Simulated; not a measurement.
Question: These are the eigenvalues of the occupied orbitals of an atom or ion with whole-number occupations (hartree). Calculated with a radial shooting solver on a logarithmic mesh with Libxc functionals: Dirac Kohn-Sham, relativistic LDA (MacDonald-Vosko exchange, VWN5 correlation), spin-unpolarised, spherical densities, finite nucleus; Fermi nuclear charge, rms radius of each element as measured or else 0.836 A^(1/3) + 0.57 fm.

| orbital | eigenvalue |
|---|---|
| 1s1/2 | -3615.318 |
| 2s1/2 | -755.3530 |
| 2p1/2 | -732.5564 |
| 2p3/2 | -637.8098 |
| 3s1/2 | -270.0742 |
| 3p1/2 | -259.9695 |
| 3p3/2 | -237.4855 |
| 3d3/2 | -221.4408 |
| 3d5/2 | -216.5859 |

Which element is it, and in what charge state? The configuration may be excited. Open shells, if any, fill j = l - 1/2 first.

Answer: Z = 85, astatine, charge +57: At57+ in [Ar] 3d10. The list shows which subshells hold electrons but not how many an open one holds; the 1s level, -3615.3 hartree, gives Z - s = 85.0 by -(Z - s)^2/2, which with screening and relativity narrows Z to a few neighbours, and the depths of the outer levels then fix element, charge and occupations together.

Time and hardware: the run behind this took 0.05 s of wall time on one thread (processor not recorded).
